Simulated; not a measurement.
# Nudged elastic band run: ClH10N4Ta

The input (input.yaml):

```yaml
crystal:
  periodic: [false, false, false]
  atoms:
    - { symbol: Ta, position_ang: [-0.191165, 0.239921, 0.080691] }
    - { symbol: "N", position_ang: [1.803248, 0.081353, 0.082831] }
    - { symbol: H, position_ang: [2.376832, 0.145349, 0.902523] }
    - { symbol: H, position_ang: [2.344675, -0.160886, -0.72628] }
    - { symbol: "N", position_ang: [-0.199133, 0.186503, 2.077711] }
    - { symbol: H, position_ang: [0.115777, -0.571699, 2.658081] }
    - { symbol: H, position_ang: [-0.52714, 0.940853, 2.652489] }
    - { symbol: Cl, position_ang: [0.037706, -0.207716, -2.342372] }
    - { symbol: "N", position_ang: [-0.931158, 2.062622, -0.057593] }
    - { symbol: H, position_ang: [-1.902667, 2.272453, -0.210106] }
    - { symbol: H, position_ang: [-0.380417, 2.896737, -0.166779] }
    - { symbol: "N", position_ang: [-1.522127, -1.248978, 0.019305] }
    - { symbol: H, position_ang: [-1.989903, -1.621204, 0.824144] }
    - { symbol: H, position_ang: [-1.712804, -1.794246, -0.800623] }
    - { symbol: H, position_ang: [3.237301, -3.388499, 1.12106] }
    - { symbol: H, position_ang: [2.859577, -2.812865, 0.830217] }
basis:
  gaussian: { orbitals: def2-SVP }
hamiltonian:
  xc: hf
neb:
  order_check: false
  images: 7
  f_tol: 0.05
  max_iterations: 60
  final_atoms:
    - { symbol: Ta, position_ang: [-0.05838551, -0.56520446, 0.28962328] }
    - { symbol: "N", position_ang: [2.2780413, 0.11952895, 0.06022176] }
    - { symbol: H, position_ang: [2.68327652, 0.38829459, 0.94225511] }
    - { symbol: H, position_ang: [2.41993753, 0.8676826, -0.59815298] }
    - { symbol: "N", position_ang: [-0.15175051, -0.28049717, 2.26725973] }
    - { symbol: H, position_ang: [0.07208468, -0.95263544, 2.97656604] }
    - { symbol: H, position_ang: [-0.48599224, 0.5702328, 2.68267809] }
    - { symbol: Cl, position_ang: [0.43467906, -1.47311448, -1.95337042] }
    - { symbol: "N", position_ang: [-0.21875684, 1.40587764, -0.09923961] }
    - { symbol: H, position_ang: [-1.10674348, 1.75976821, -0.41262884] }
    - { symbol: H, position_ang: [0.43055187, 2.16715569, -0.0406017] }
    - { symbol: "N", position_ang: [-1.88596382, -1.30964869, 0.10562744] }
    - { symbol: H, position_ang: [-2.55720491, -1.38042067, 0.8472753] }
    - { symbol: H, position_ang: [-2.23278621, -1.73836944, -0.73337423] }
    - { symbol: H, position_ang: [1.01060156, -1.87827639, 0.88786125] }
    - { symbol: H, position_ang: [2.78701299, -0.68067573, -0.27670123] }
  initial_path:
    images:
      - { positions_ang: [[-0.191165, 0.239921, 0.080691], [1.803248, 0.081353, 0.082831], [2.376832, 0.145349, 0.902523], [2.344675, -0.160886, -0.72628], [-0.199133, 0.186503, 2.077711], [0.115777, -0.571699, 2.658081], [-0.52714, 0.940853, 2.652489], [0.037706, -0.207716, -2.342372], [-0.931158, 2.062622, -0.057593], [-1.902667, 2.272453, -0.210106], [-0.380417, 2.896737, -0.166779], [-1.522127, -1.248978, 0.019305], [-1.989903, -1.621204, 0.824144], [-1.712804, -1.794246, -0.800623], [3.237301, -3.388499, 1.12106], [2.859577, -2.812865, 0.830217]] }
      - { positions_ang: [[-0.1407491, 0.18249947, 0.06038632], [1.9813458, 0.02459202, 0.06009213], [2.5364821, -0.0621687, 0.86576943], [2.52695469, -0.03879178, -0.73845146], [-0.1448805, 0.14576343, 2.09813792], [0.01674126, -0.63895103, 2.66750482], [-0.31541979, 0.92922182, 2.66012545], [0.02879481, -0.15703329, -2.3743956], [-0.9361793, 2.03303599, -0.0454848], [-1.7996937, 2.27224989, 0.05304219], [-0.50623361, 2.81404014, -0.34134498], [-1.43748971, -1.38413976, 0.01813931], [-1.97172797, -1.69904366, 0.80966992], [-1.54358545, -1.97815264, -0.78284705], [2.57054951, -2.96831742, 1.10816323], [2.55369296, -2.45510647, 0.82679217]] }
      - { positions_ang: [[-0.09033321, 0.12507794, 0.04008165], [2.15944359, -0.03216895, 0.03735326], [2.69613221, -0.26968641, 0.82901586], [2.70923439, 0.08330243, -0.75062293], [-0.090628, 0.10502386, 2.11856484], [-0.08229449, -0.70620307, 2.67692863], [-0.10369958, 0.91759064, 2.6677619], [0.01988362, -0.10635059, -2.4064192], [-0.9412006, 2.00344997, -0.03337659], [-1.69672039, 2.27204678, 0.31619038], [-0.63205022, 2.73134329, -0.51591096], [-1.35285242, -1.51930152, 0.01697362], [-1.95355294, -1.77688331, 0.79519584], [-1.3743669, -2.16205929, -0.76507111], [1.90379803, -2.54813584, 1.09526647], [2.24780893, -2.09734793, 0.82336735]] }
      - { positions_ang: [[-0.03991731, 0.06765641, 0.01977697], [2.33754139, -0.08892993, 0.0146144], [2.85578231, -0.47720411, 0.79226228], [2.89151408, 0.20539665, -0.76279439], [-0.03637551, 0.06428429, 2.13899176], [-0.18133023, -0.7734551, 2.68635245], [0.10802063, 0.90595946, 2.67539835], [0.01097242, -0.05566788, -2.4384428], [-0.9462219, 1.97386396, -0.02126839], [-1.59374709, 2.27184367, 0.57933857], [-0.75786683, 2.64864643, -0.69047694], [-1.26821513, -1.65446328, 0.01580792], [-1.93537791, -1.85472297, 0.78072176], [-1.20514835, -2.34596593, -0.74729516], [1.23704654, -2.12795426, 1.0823697], [1.94192489, -1.7395894, 0.81994252]] }
      - { positions_ang: [[0.01049858, 0.01023488, -0.0005277], [2.51563918, -0.14569091, -0.00812447], [3.01543242, -0.68472182, 0.75550871], [3.07379377, 0.32749087, -0.77496585], [0.01787699, 0.02354473, 2.15941869], [-0.28036598, -0.84070714, 2.69577627], [0.31974085, 0.89432828, 2.6830348], [0.00206123, -0.00498518, -2.4704664], [-0.9512432, 1.94427794, -0.00916018], [-1.49077379, 2.27164056, 0.84248676], [-0.88368345, 2.56594958, -0.86504293], [-1.18357784, -1.78962504, 0.01464223], [-1.91720288, -1.93256262, 0.76624768], [-1.0359298, -2.52987258, -0.72951921], [0.57029505, -1.70777268, 1.06947293], [1.63604086, -1.38183087, 0.8165177]] }
      - { positions_ang: [[-0.00672244, -0.13362496, 0.07201004], [2.45623971, -0.07938594, 0.00896209], [2.93239344, -0.41646772, 0.80219531], [2.91032971, 0.4625388, -0.73076263], [-0.02452988, -0.05246575, 2.18637895], [-0.19225331, -0.86868922, 2.76597371], [0.11830758, 0.81330441, 2.68294562], [0.11021569, -0.3720175, -2.3411924], [-0.76812161, 1.80967787, -0.03168004], [-1.39476621, 2.14367247, 0.52870786], [-0.55512462, 2.46625111, -0.65893262], [-1.35917433, -1.66963095, 0.03738853], [-2.07720339, -1.79452714, 0.78650458], [-1.3351439, -2.33199679, -0.73048297], [0.68037168, -1.75039861, 1.02407001], [1.92378389, -1.20654208, 0.54321296]] }
      - { positions_ang: [[-0.02394346, -0.27748479, 0.14454779], [2.39684024, -0.01308098, 0.02604864], [2.84935447, -0.14821362, 0.84888191], [2.74686565, 0.59758673, -0.68655942], [-0.06693676, -0.12847622, 2.21333921], [-0.10414065, -0.89667129, 2.83617116], [-0.0831257, 0.73228054, 2.68285644], [0.21837015, -0.73904983, -2.21191841], [-0.58500002, 1.67507779, -0.0541999], [-1.29875863, 2.01570439, 0.21492896], [-0.22656579, 2.36655263, -0.45282232], [-1.53477083, -1.54963687, 0.06013484], [-2.2372039, -1.65649165, 0.80676149], [-1.63435801, -2.13412101, -0.73144672], [0.79044831, -1.79302453, 0.97866709], [2.21152693, -1.0312533, 0.26990823]] }
      - { positions_ang: [[-0.04116449, -0.42134462, 0.21708554], [2.33744077, 0.05322399, 0.0431352], [2.7663155, 0.12004048, 0.89556851], [2.58340159, 0.73263466, -0.6423562], [-0.10934364, -0.2044867, 2.24029947], [-0.01602798, -0.92465337, 2.9063686], [-0.28455897, 0.65125667, 2.68276727], [0.3265246, -1.10608215, -2.08264441], [-0.40187843, 1.54047771, -0.07671975], [-1.20275106, 1.8877363, -0.09884994], [0.10199304, 2.26685416, -0.24671201], [-1.71036732, -1.42964278, 0.08288114], [-2.3972044, -1.51845616, 0.8270184], [-1.93357211, -1.93624523, -0.73241048], [0.90052494, -1.83565046, 0.93326417], [2.49926996, -0.85596451, -0.0033965]] }
      - { positions_ang: [[-0.05838551, -0.56520446, 0.28962328], [2.2780413, 0.11952895, 0.06022176], [2.68327652, 0.38829459, 0.94225511], [2.41993753, 0.8676826, -0.59815298], [-0.15175051, -0.28049717, 2.26725973], [0.07208468, -0.95263544, 2.97656604], [-0.48599224, 0.5702328, 2.68267809], [0.43467906, -1.47311448, -1.95337042], [-0.21875684, 1.40587764, -0.09923961], [-1.10674348, 1.75976821, -0.41262884], [0.43055187, 2.16715569, -0.0406017], [-1.88596382, -1.30964869, 0.10562744], [-2.55720491, -1.38042067, 0.8472753], [-2.23278621, -1.73836944, -0.73337423], [1.01060156, -1.87827639, 0.88786125], [2.78701299, -0.68067573, -0.27670123]] }
```

Launched with:

```bash
$ dft run input.yaml --threads 4 --pin off --max-ram 5120MiB --backend cpu --events-out ev --progress --plain --runs-dir out
```

Output, in part (warnings, iteration lines, the closing report on the highest movable image, with atoms numbered from 0):

```
NEB end point (image 0): max|allowed force component| = 2.253e-2 eV/Å (the criterion of neb.relax_end_points is 1.000e-2)
NEB end point (image 8): max|allowed force component| = 8.523e-3 eV/Å (the criterion of neb.relax_end_points is 1.000e-2)
NEB iter   1: max|band force component| = 1.331e1 eV/Å  barrier→ = 6.7661 eV  barrier← = 6.9719 eV  Δτ_max = 0.2000 Å  (375 SCF iters)
NEB iter   2: max|band force component| = 3.360e0 eV/Å  barrier→ = 3.1496 eV  barrier← = 3.3555 eV  Δτ_max = 0.2000 Å  (299 SCF iters)
NEB iter   3: max|band force component| = 7.245e0 eV/Å  barrier→ = 2.2946 eV  barrier← = 2.5004 eV  Δτ_max = 0.1006 Å  (304 SCF iters)
NEB iter   4: max|band force component| = 1.024e0 eV/Å  barrier→ = 2.1296 eV  barrier← = 2.3355 eV  Δτ_max = 0.2000 Å  (285 SCF iters)
NEB iter   5: max|band force component| = 1.069e0 eV/Å  barrier→ = 1.9805 eV  barrier← = 2.1863 eV  Δτ_max = 0.1006 Å  (279 SCF iters)
NEB iter   6: max|band force component| = 1.041e0 eV/Å  barrier→ = 1.8855 eV  barrier← = 2.0913 eV  Δτ_max = 0.1002 Å  (274 SCF iters)
NEB iter   7: max|band force component| = 1.916e0 eV/Å  barrier→ = 1.7081 eV  barrier← = 1.9140 eV  Δτ_max = 0.0500 Å  (279 SCF iters)
NEB iter   8: max|band force component| = 1.606e0 eV/Å  barrier→ = 1.5639 eV  barrier← = 1.7698 eV  Δτ_max = 0.0502 Å  (289 SCF iters)
NEB iter   9: max|band force component| = 9.511e-1 eV/Å  barrier→ = 1.4440 eV  barrier← = 1.6498 eV  Δτ_max = 0.1008 Å  (285 SCF iters)
NEB iter  10: max|band force component| = 1.819e0 eV/Å  barrier→ = 1.2207 eV  barrier← = 1.4266 eV  Δτ_max = 0.0503 Å  (283 SCF iters)
NEB iter  11: max|band force component| = 1.266e0 eV/Å  barrier→ = 1.0097 eV  barrier← = 1.2156 eV  Δτ_max = 0.1011 Å  (289 SCF iters)
NEB iter  12: max|band force component| = 9.120e-1 eV/Å  barrier→ = 0.9417 eV  barrier← = 1.1475 eV  Δτ_max = 0.2000 Å  (281 SCF iters)
NEB iter  13: max|band force component| = 5.313e-1 eV/Å  barrier→ = 1.1852 eV  barrier← = 1.3911 eV  Δτ_max = 0.2000 Å  (284 SCF iters)
NEB iter  14: max|band force component| = 1.308e0 eV/Å  barrier→ = 1.3402 eV  barrier← = 1.5461 eV  Δτ_max = 0.1024 Å  (275 SCF iters)
NEB iter  15: max|band force component| = 6.310e-1 eV/Å  barrier→ = 1.3643 eV  barrier← = 1.5701 eV  Δτ_max = 0.2000 Å  (281 SCF iters)
NEB iter  16: max|band force component| = 8.429e-1 eV/Å  barrier→ = 1.2802 eV  barrier← = 1.4860 eV  Δτ_max = 0.0999 Å  (277 SCF iters)
NEB iter  17: max|band force component| = 8.082e-1 eV/Å  barrier→ = 1.1518 eV  barrier← = 1.3576 eV  Δτ_max = 0.1017 Å  (278 SCF iters)
NEB iter  18: max|band force component| = 7.230e-1 eV/Å  barrier→ = 1.0022 eV  barrier← = 1.2081 eV  Δτ_max = 0.1002 Å  (277 SCF iters)
NEB iter  19: max|band force component| = 6.014e-1 eV/Å  barrier→ = 0.9042 eV  barrier← = 1.1100 eV  Δτ_max = 0.1004 Å  (276 SCF iters)
NEB iter  20: max|band force component| = 6.020e-1 eV/Å  barrier→ = 0.8465 eV  barrier← = 1.0524 eV  Δτ_max = 0.0502 Å  (276 SCF iters)
NEB iter  21: max|band force component| = 5.123e-1 eV/Å  barrier→ = 0.8241 eV  barrier← = 1.0300 eV  Δτ_max = 0.0502 Å  (274 SCF iters)
NEB iter  22: max|band force component| = 3.936e-1 eV/Å  barrier→ = 0.8068 eV  barrier← = 1.0127 eV  CI = image 4  Δτ_max = 0.0503 Å  (273 SCF iters)
NEB iter  23: max|band force component| = 3.926e-1 eV/Å  barrier→ = 0.7725 eV  barrier← = 0.9783 eV  CI = image 4  Δτ_max = 0.0503 Å  (274 SCF iters)
NEB iter  24: max|band force component| = 3.897e-1 eV/Å  barrier→ = 0.7379 eV  barrier← = 0.9437 eV  CI = image 4  Δτ_max = 0.1005 Å  (276 SCF iters)
NEB iter  25: max|band force component| = 3.663e-1 eV/Å  barrier→ = 0.6621 eV  barrier← = 0.8680 eV  CI = image 4  Δτ_max = 0.2000 Å  (278 SCF iters)
NEB iter  26: max|band force component| = 5.520e-1 eV/Å  barrier→ = 0.5659 eV  barrier← = 0.7718 eV  CI = image 4  Δτ_max = 0.2000 Å  (279 SCF iters)
NEB iter  27: max|band force component| = 1.161e0 eV/Å  barrier→ = 0.5539 eV  barrier← = 0.7597 eV  CI = image 4  Δτ_max = 0.2000 Å  (275 SCF iters)
NEB iter  28: max|band force component| = 1.560e0 eV/Å  barrier→ = 0.6127 eV  barrier← = 0.8185 eV  CI = image 4  Δτ_max = 0.1992 Å  (282 SCF iters)
NEB iter  29: max|band force component| = 1.489e0 eV/Å  barrier→ = 0.6270 eV  barrier← = 0.8328 eV  CI = image 4  Δτ_max = 0.1992 Å  (281 SCF iters)
NEB iter  30: max|band force component| = 1.426e0 eV/Å  barrier→ = 0.6266 eV  barrier← = 0.8324 eV  CI = image 4  Δτ_max = 0.1995 Å  (282 SCF iters)
NEB iter  31: max|band force component| = 2.199e0 eV/Å  barrier→ = 0.7891 eV  barrier← = 0.9950 eV  CI = image 5  Δτ_max = 0.2000 Å  (278 SCF iters)
NEB iter  32: max|band force component| = 1.489e0 eV/Å  barrier→ = 0.8044 eV  barrier← = 1.0102 eV  CI = image 5  Δτ_max = 0.2000 Å  (283 SCF iters)
NEB iter  33: max|band force component| = 2.412e0 eV/Å  barrier→ = 0.9713 eV  barrier← = 1.1772 eV  CI = image 5  Δτ_max = 0.2000 Å  (283 SCF iters)
NEB iter  34: max|band force component| = 2.733e0 eV/Å  barrier→ = 1.3716 eV  barrier← = 1.5774 eV  CI = image 5  Δτ_max = 0.2000 Å  (284 SCF iters)
NEB iter  35: max|band force component| = 2.163e0 eV/Å  barrier→ = 1.2342 eV  barrier← = 1.4400 eV  CI = image 5  Δτ_max = 0.2000 Å  (284 SCF iters)
NEB iter  36: max|band force component| = 9.565e-1 eV/Å  barrier→ = 1.7167 eV  barrier← = 1.9225 eV  CI = image 5  Δτ_max = 0.1882 Å  (287 SCF iters)
NEB iter  37: max|band force component| = 6.988e-1 eV/Å  barrier→ = 1.6438 eV  barrier← = 1.8496 eV  CI = image 5  Δτ_max = 0.1987 Å  (279 SCF iters)
NEB iter  38: max|band force component| = 5.458e-1 eV/Å  barrier→ = 1.5847 eV  barrier← = 1.7905 eV  CI = image 5  Δτ_max = 0.1957 Å  (283 SCF iters)
NEB iter  39: max|band force component| = 7.983e-1 eV/Å  barrier→ = 1.5691 eV  barrier← = 1.7750 eV  CI = image 5  Δτ_max = 0.1001 Å  (284 SCF iters)
NEB iter  40: max|band force component| = 8.647e-1 eV/Å  barrier→ = 1.5598 eV  barrier← = 1.7657 eV  CI = image 5  Δτ_max = 0.0502 Å  (285 SCF iters)
NEB iter  41: max|band force component| = 4.405e-1 eV/Å  barrier→ = 1.5575 eV  barrier← = 1.7633 eV  CI = image 5  Δτ_max = 0.0501 Å  (289 SCF iters)
NEB iter  42: max|band force component| = 1.914e-1 eV/Å  barrier→ = 1.5535 eV  barrier← = 1.7594 eV  CI = image 5  Δτ_max = 0.1006 Å  (290 SCF iters)
NEB iter  43: max|band force component| = 4.041e-1 eV/Å  barrier→ = 1.5522 eV  barrier← = 1.7580 eV  CI = image 5  Δτ_max = 0.0501 Å  (276 SCF iters)
NEB iter  44: max|band force component| = 3.194e-1 eV/Å  barrier→ = 1.5518 eV  barrier← = 1.7577 eV  CI = image 5  Δτ_max = 0.0500 Å  (291 SCF iters)
NEB iter  45: max|band force component| = 2.952e-1 eV/Å  barrier→ = 1.5517 eV  barrier← = 1.7575 eV  CI = image 5  Δτ_max = 0.0500 Å  (268 SCF iters)
NEB iter  46: max|band force component| = 1.487e-1 eV/Å  barrier→ = 1.5516 eV  barrier← = 1.7574 eV  CI = image 5  Δτ_max = 0.1001 Å  (255 SCF iters)
NEB iter  47: max|band force component| = 1.185e0 eV/Å  barrier→ = 1.5516 eV  barrier← = 1.7575 eV  CI = image 5  Δτ_max = 0.0498 Å  (253 SCF iters)
NEB iter  48: max|band force component| = 1.829e-1 eV/Å  barrier→ = 1.5516 eV  barrier← = 1.7574 eV  CI = image 5  Δτ_max = 0.0995 Å  (254 SCF iters)
NEB iter  49: max|band force component| = 2.818e-1 eV/Å  barrier→ = 1.5516 eV  barrier← = 1.7574 eV  CI = image 5  Δτ_max = 0.0504 Å  (267 SCF iters)
NEB iter  50: max|band force component| = 1.054e0 eV/Å  barrier→ = 1.5516 eV  barrier← = 1.7574 eV  CI = image 5  Δτ_max = 0.0251 Å  (252 SCF iters)
NEB iter  51: max|band force component| = 3.208e-1 eV/Å  barrier→ = 1.5516 eV  barrier← = 1.7574 eV  CI = image 5  Δτ_max = 0.0392 Å  (247 SCF iters)
NEB iter  52: max|band force component| = 8.544e-2 eV/Å  barrier→ = 1.5516 eV  barrier← = 1.7574 eV  CI = image 5  Δτ_max = 0.0502 Å  (244 SCF iters)
NEB iter  53: max|band force component| = 9.669e-2 eV/Å  barrier→ = 1.5516 eV  barrier← = 1.7574 eV  CI = image 5  Δτ_max = 0.0250 Å  (242 SCF iters)
NEB iter  54: max|band force component| = 9.273e-2 eV/Å  barrier→ = 1.5516 eV  barrier← = 1.7574 eV  CI = image 5  Δτ_max = 0.0250 Å  (247 SCF iters)
NEB iter  55: max|band force component| = 7.819e-2 eV/Å  barrier→ = 1.5516 eV  barrier← = 1.7574 eV  CI = image 5  Δτ_max = 0.0250 Å  (246 SCF iters)
NEB iter  56: max|band force component| = 4.293e-2 eV/Å  barrier→ = 1.5516 eV  barrier← = 1.7574 eV  CI = image 5  Δτ_max = 0.0000 Å  (526 SCF iters)
Total energy: -20116.97233859 eV, -739.2850976697 hartree
Atom 0 at     0.051189    -0.303976     0.197726 Å, force    -0.000469    -0.000168    -0.000179 eV/Å
Atom 1 at     2.189312     0.203080     0.213744 Å, force     0.000023     0.000203     0.001002 eV/Å
Atom 2 at     2.638654     0.681417     0.974613 Å, force    -0.000175     0.000262    -0.000071 eV/Å
Atom 3 at     2.741700     0.268654    -0.622379 Å, force    -0.000158    -0.000329    -0.000041 eV/Å
Atom 4 at    -0.038215    -0.308032     2.183155 Å, force     0.000999    -0.000990    -0.000366 eV/Å
Atom 5 at     0.256006    -1.043984     2.798504 Å, force    -0.000238    -0.000103     0.000252 eV/Å
Atom 6 at    -0.399893     0.465221     2.711649 Å, force     0.000059     0.000020    -0.000198 eV/Å
Atom 7 at     0.615397    -1.055785    -2.071479 Å, force     0.000170     0.000328    -0.000438 eV/Å
Atom 8 at    -0.567484     1.554594    -0.053640 Å, force     0.000073     0.001299    -0.000583 eV/Å
Atom 9 at     0.062124     2.337654    -0.084069 Å, force     0.000148    -0.000143     0.000127 eV/Å
Atom 10 at    -1.505580     1.845792    -0.260686 Å, force    -0.000139    -0.000503     0.000004 eV/Å
Atom 11 at    -1.643732    -1.313434    -0.061789 Å, force    -0.000021    -0.000742     0.000219 eV/Å
Atom 12 at    -2.271065    -1.565232     0.680325 Å, force    -0.000051     0.000381     0.000157 eV/Å
Atom 13 at    -1.923699    -1.751386    -0.920762 Å, force     0.000054     0.000253    -0.000142 eV/Å
Atom 14 at     1.298246    -1.869953     0.711533 Å, force    -0.000310     0.000368     0.002031 eV/Å
Atom 15 at     1.915645    -1.124931     0.548854 Å, force     0.000034    -0.000135    -0.001774 eV/Å
Dipole moment:    -0.230386     0.532140     0.832664 e Å
```

It converged. The profile has 2 maxima (images 2, 5) with wells between them (image 3): this band takes more than one step, which may be the mechanism or a detour left from its start path. Neighbouring images differ by up to 1.7 eV, so the band resolves the path poorly. A vibrational analysis at the climbing image gives one clearly imaginary mode, 1663i cm⁻¹: a first-order saddle point. The orbitals stay closed-shell, which can raise the energy where a bond breaks towards radicals; this wasn't checked here.

Final band (atoms are numbered from 1 in the order of the input):

```csv
image,path coordinate (Å),energy (kcal/mol),H15–H16 (Å),Ta1–H15 (Å),N2–H16 (Å)
0,0.00,0.0,0.75,5.10,3.17
1,1.72,0.8,0.75,5.00,3.14
2,3.43,0.8,0.75,5.05,3.08
3,5.15,0.1,0.75,4.54,3.08
4,6.86,4.1,0.75,3.23,2.60
5,8.58,35.8,0.98,2.07,1.40
6,11.45,-4.5,3.02,1.80,1.01
7,14.31,-4.5,2.37,1.80,1.01
8,17.18,-4.7,2.44,1.80,1.01
```

Run time: 11 min on 4 threads of Arm Neoverse V2 (shared host), peak memory 0.5 GiB.
